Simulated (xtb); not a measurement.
Input for xtb:
```
$ xtb mol.xyz --gfn 0 --chrg 1 --json

# file mol.xyz
6

C     -0.01166182    -0.08945283    -1.26513497
C     -0.00757544    -0.00008331    -0.00740794
H      0.04865840     0.76815996    -1.92812251
H     -0.05703832    -1.03326988    -1.79977604
O      0.10024135     0.07934483     1.19620992
H     -0.67812734     0.16756814     1.79347667
```

Question: Give the HOMO-LUMO gap at the level GFN0-xTB in xtb.

Answer: 4.13 eV

Question: Estimate the total energy that GFN0-xTB returns for this input.

Answer: -7.3567 Eh

Question: Predict the partial charges in atom order from GFN0-xTB.

Answer: C1 -0.23, C2 0.41, H3 0.33, H4 0.33, O5 -0.28, H6 0.44
